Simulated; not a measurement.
Md II, 100 electrons, occupied as [Rn] 5f13 7s1.

Calculated with a radial shooting solver on a logarithmic mesh with Libxc functionals: scalar-relativistic Kohn-Sham, LDA (Slater exchange, Perdew-Wang correlation), spin-polarised, spherical densities, point nucleus; open shells are filled with parallel spins first (spin-orbit coupling, left out, can overturn this in heavy ions); hard spherical wall at 4 bohr.

Energy parts (eV):
part                       energy
total                  -969711.36
kinetic                1198829.68
electron-nucleus      -2509479.66
Hartree                 355758.43
exchange-correlation    -14819.81

Orbitals (lengths in bohr, moments of r in powers of bohr):
\begin{tabular}{lrrr}
orbital & occ. & eigenvalue (eV) & <1/r> \\ \hline
1s up & 1 & -146589.0 & 148.0 \\
1s down & 1 & -146589.0 & 148.0 \\
2s up & 1 & -28443.84 & 34.88 \\
2s down & 1 & -28443.82 & 34.88 \\
2p up & 3 & -22692.97 & 27.26 \\
2p down & 3 & -22692.95 & 27.26 \\
3s up & 1 & -7387.842 & 12.69 \\
3s down & 1 & -7387.692 & 12.69 \\
3p up & 3 & -5827.379 & 10.60 \\
3p down & 3 & -5827.222 & 10.60 \\
3d up & 5 & -4678.960 & 9.711 \\
3d down & 5 & -4678.829 & 9.711 \\
4s up & 1 & -1979.987 & 5.562 \\
4s down & 1 & -1979.868 & 5.562 \\
4p up & 3 & -1473.179 & 4.737 \\
4p down & 3 & -1473.066 & 4.737 \\
4d up & 5 & -1035.913 & 4.271 \\
4d down & 5 & -1035.788 & 4.271 \\
4f up & 7 & -596.1824 & 3.932 \\
4f down & 7 & -596.0182 & 3.932 \\
5s up & 1 & -459.0258 & 2.584 \\
5s down & 1 & -458.5795 & 2.585 \\
5p up & 3 & -295.6554 & 2.180 \\
5p down & 3 & -295.1105 & 2.180 \\
5d up & 5 & -145.1004 & 1.830 \\
5d down & 5 & -144.4836 & 1.831 \\
6s up & 1 & -66.2502 & 1.083 \\
6s down & 1 & -65.6601 & 1.082 \\
6p up & 3 & -29.6501 & 0.8157 \\
6p down & 3 & -29.0492 & 0.8175 \\
5f up & 7 & -9.3351 & 1.246 \\
5f down & 6 & -8.6853 & 1.247 \\
7s up & 1 & -1.4901 & 0.5197 \\
6d up & 0 & -1.0271 & 0.5647 \\
7s down & 0 & -0.4358 & 0.5210 \\
6d down & 0 & -0.1890 & 0.5685 \\
7p up & 0 & 12.2621 & 0.5363 \\
7p down & 0 & 13.3084 & 0.5346 \\
6f up & 0 & 22.4516 & 0.5267 \\
6f down & 0 & 23.5116 & 0.5272 \\
\end{tabular}

The highest occupied level is 7s up at -1.490 eV. Summed over all electrons, <r^2> = 58.03 bohr^2, which gives a Langevin (diamagnetic) susceptibility term of -46 x 10^-6 cm^3/mol.

The calculation behind this needed 0.41 s (wall time) on one thread (processor not recorded).
